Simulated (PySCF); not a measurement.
# Computed structure and properties of [Eu(CN)2]+

System: [Eu(CN)2]+ (singlet in the valence; each metal's 4f electrons, 6 of them, lie in its core potential, out of spins and levels); start: template (C2v). Method: PySCF 2.14.0, RKS PBE0, Eu lcecp-1-SVP with ECP52, C def2-SVP, N def2-SVP; non-relativistic Hamiltonian with scalar-relativistic core potentials where named; density fitting; no spin-orbit coupling.

Input of the relaxation:

```python
mol = gto.M(atom='''
Eu     0.00000     0.00000    -0.32186
C      2.25890    -0.00000     0.68904
N      3.32680    -0.00000     1.16694
C     -2.25890     0.00000     0.68904
N     -3.32680     0.00000     1.16694''',
    basis={'Eu': 'lcecp-1-SVP', 'C': 'def2-SVP', 'N': 'def2-SVP'},
    ecp={'Eu': 'lcecp-1-SVP'},
    charge=1, spin=0)
mf = dft.RKS(mol, xc='PBE0')
mf.grids.atom_grid = (50, 194)  # f atoms: unpruned, at least (60, 302)
mf = mf.density_fit()  # fitting sets: Eu AutoAux, C def2-universal-JKFIT, N def2-universal-JKFIT
mf.conv_tol = 1e-08; mf.max_cycle = 55
mf.kernel(dm0)  # dm0: converged density of the start geometry
# quasi-Newton relaxation in Cartesian coordinates to a largest gradient under 0.00045 Eh/bohr, steps kept in the point group
```

Run from Python with OMP_NUM_THREADS=2; the lines above give its settings. Where DIIS fails, smearing, a level shift and second-order steps follow.
It took 25 s on 2 threads of Intel(R) Xeon(R) 6975P-C (Granite Rapids) (shared host), from the converged density of the start.

Course of the relaxation:

```
step  energy above end (eV)  largest force component within the symmetry (eV/Å)
   0                 0.4744                                               1.526
   1                 0.2305                                               0.706
   2                 0.0775                                               0.617
   3                 0.0436                                               0.442
   4                 0.0090                                               0.182
   5                 0.0040                                               0.061
   6                 0.0035                                               0.022
   7                 0.0030                                               0.026
   8                 0.0018                                               0.125
   9                 0.0010                                               0.219
  10                 0.0002                                               0.064
  11                 0.0000                                               0.056
  12                 0.0000                                               0.014
```

Relaxed geometry (C2v):

```xyz
5

Eu    0.0000    0.0000   -0.5981
C     1.8813    0.0000    0.6974
N     2.8840    0.0000    1.2967
C    -1.8813    0.0000    0.6974
N    -2.8840    0.0000    1.2967
```

```
    contact      Å
Eu1–C2 (CN)  2.284
Eu1–C4 (CN)  2.284
```

On the finer grid (75, 302):

```
HOMO                                                          : -14.10 eV
LUMO                                                          : -8.54 eV
Dipole about the centre of mass                               : 8.23 D
Set of Mulliken populations of Eu1 outside the core potential : s 2.24, p 6.11, d 1.01, f 0.04
D3(BJ) dispersion energy (not in the energies)                : -0.099 eV
```

```
atom  Mulliken (e)  Löwdin (e)  spin (e)
 Eu1          1.61        1.33      0.00
  C2         -0.32       -0.26      0.00
  N3          0.02        0.10      0.00
  C4         -0.32       -0.26      0.00
  N5          0.02        0.10      0.00
```

The 4f levels lie in the core potential and are missing. Their spin isn't counted.

On the grid (50, 194), as all that follows. Harmonic modes: a minimum within the noise of the softest modes; lowest 44 cm⁻¹ (negative: unstable), highest 2274 cm⁻¹, zero-point energy 0.370 eV.

Taking off one CN (charge -1, singlet; the rest: singlet) in vacuum, both parts rigid, costs 13.50 eV; the small basis without counterpoise inflates it. Most of it is the attraction of opposite charges; other ways to part are cheaper, and one spin state was tried for the rest.

Rigid scan of CN along the line from its metal:

distance to C2 (Å), energy (eV) and a bar:
```
     1.98      0.895 #######
     2.08      0.350 ###
     2.18      0.077 #
     2.28      0.000 
     2.38      0.063 
     2.48      0.222 ##
     2.68      0.715 #####
     2.98      1.624 ############
     3.38      2.795 #####################
     3.88      3.942 ##############################
```

One start shape was tried, so this needn't be the lowest isomer.

An lcecp potential fixes the number of 4f electrons, so in runs with it no electron can move into or out of that shell.
